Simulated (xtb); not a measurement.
xtb input:

```bash
xtb mol.xyz --gfn 2 --sp --chrg 0 --uhf 0
```
mol.xyz:
```
3

Cl    -1.40250737    -0.20014729     0.02098688
C     -0.03054783     0.84410807     0.00883340
Cl     1.41328896    -0.09777321    -0.02410455
```

Q: What final total energy does it print?

A: -11.13539 Eh (GFN2-xTB).
